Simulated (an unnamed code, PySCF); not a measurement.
This unnamed-code input computes a CCSD(T)/cc-pVDZ energy:

Unnamed-code input:
```yaml
crystal:
  periodic: [false, false, false]
  atoms:
    - {symbol: F, position_ang: [0.02722020, -1.74167924, 0.81447315]}
    - {symbol: H, position_ang: [-0.27119513, -0.90320344, 0.48307329]}
    - {symbol: C, position_ang: [0.58424244, 1.23050143, -0.57894731]}
    - {symbol: O, position_ang: [-0.61895812, 0.56120062, -0.17895063]}
    - {symbol: H, position_ang: [1.09338188, 0.69139374, -1.38099268]}
    - {symbol: H, position_ang: [1.22890241, 1.25398798, 0.29629386]}
    - {symbol: H, position_ang: [0.37196408, 2.25360901, -0.89522092]}
    - {symbol: H, position_ang: [-1.22182479, 0.50671241, -0.92812297]}
basis:
  gaussian:
    orbitals: cc-pVDZ
magnetization: {spin_polarized: false}
correlation: {method: ccsd_t, electrons: outside_noble_gas}
```

Q: Write an input for the same energy in PySCF and say what it gives.

A: 
```python
from pyscf import gto, scf, mp, cc as ccmod

mol = gto.M(
    atom='''
    F     0.02722020   -1.74167924    0.81447315
    H    -0.27119513   -0.90320344    0.48307329
    C     0.58424244    1.23050143   -0.57894731
    O    -0.61895812    0.56120062   -0.17895063
    H     1.09338188    0.69139374   -1.38099268
    H     1.22890241    1.25398798    0.29629386
    H     0.37196408    2.25360901   -0.89522092
    H    -1.22182479    0.50671241   -0.92812297
    ''',
    basis='cc-pvdz',
    charge=0,
    spin=0,
    verbose=4,
)

mf = scf.RHF(mol)
mf.conv_tol = 1e-10
mf.max_cycle = 100
mf.kernel()
mp2 = mp.MP2(mf, frozen=3).run()
cc = ccmod.CCSD(mf, frozen=3)
cc.max_cycle = 100
cc.kernel()
et = cc.ccsd_t()
print(f'E(CCSD(T)) = {cc.e_tot + et:.9f}')
```
It gives -215.66634 Eh, and the unnamed code -215.66634 Eh, a difference of 0.00 mEh.
